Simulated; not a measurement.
Reactions of `CN([SiH2]O)[SiH2]O`.

Program: an electronic-structure code. Geometries: PBE0-D4/def2-TZVP. ΔE: electronic, gas phase. CCSD(T)/CBS adds triple-zeta CCSD(T) − MP2 to the extrapolated MP2 energy (def2 sets, frozen cores). This one scheme is used for every species, atoms too. DFT in def2-TZVPP. No spin–orbit coupling; open shells (•) take unrestricted orbitals. Spin–orbit coupling would lower the free atoms: a little for C, O, Si. For Se outer-core shells are correlated without core-valence functions, so the limit isn't a true one: a few kJ/mol of doubt a bond, and 10 to 20 or more in all where bonds break to atoms. Scalar relativity is left out up to krypton. Each species was taken in one conformer, which may not be the lowest.

```tsv
reaction	HF/CBS(def2) (kJ/mol)	CCSD/CBS(def2) (kJ/mol)	PBE-D4 (kJ/mol)	CCSD(T)/CBS(def2) (kJ/mol)
`CN([SiH2]O)[SiH2]O` + `F[SiH]1[SiH2][Se]1` → `CN([SiH2]O)[SiH](O)F` + `[SiH2]1[SiH2][Se]1`	-47	-44	-37	-43
`CN([SiH2]O)[SiH2]O` → `CO[Si](N)(O)[SiH3]`	63	63	41	63
`CN([SiH2]O)[SiH2]O` → C• + 9 H• + N• + 2 O• + 2 Si•	3968	5434	5519	5507
`CN([SiH2]O)[SiH2]O` → `C[SiH](O)N[SiH2]O`	-98	-100	-97	-99
`CN([SiH2]O)[SiH2]O` → `CO[SiH2]N[SiH2]O`	-2	9	11	10
`CN([SiH2]O)[SiH2]O` + HCl → `CN([SiH2]O)[SiH2]Cl` + H₂O	1	-5	-10	-6
`CN([SiH2]O)[SiH2]O` + `[SiH3]C1=NC1` → `O[SiH2]C1=NC1` + `CN([SiH3])[SiH2]O`	7	11	13	12
`CN([SiH2]O)[SiH2]O` + `CO[SiH](O)O` → `CO[SiH](O)O[SiH2]O` + `CN[SiH2]O`	-83	-66	-56	-63
`CN([SiH2]O)[SiH2]O` + `C=C[Si](N)(N)F` → `CN([SiH2]O)[SiH2]F` + `C=C[Si](N)(N)O`	-3	-3	-3	-4
`CN([SiH2]O)[SiH2]O` + H–F → `CN([SiH2]O)[SiH2]F` + H₂O	-64	-55	-50	-53
```

Largest T1 diagnostic: 0.012, for `F[SiH]1[SiH2][Se]1`.

Wall-clock times of runs on species here (2 to 15 atoms): PBE-D4/def2-TZVPP single point (20 runs), 0.2 to 16 s each on 2 to 4 threads, plus one NVIDIA H100 GPU for 11 of the runs; PBE0-D4/def2-TZVP vibrational analysis (9 runs), 0.8 s to 6 min each on 2 to 4 threads, plus one NVIDIA H100 GPU for one of the runs. They ran on various AMD EPYC, Arm Neoverse and Intel Xeon processors (where recorded). Some hosts and some GPUs were shared, so the times are rough. The program was a development build.
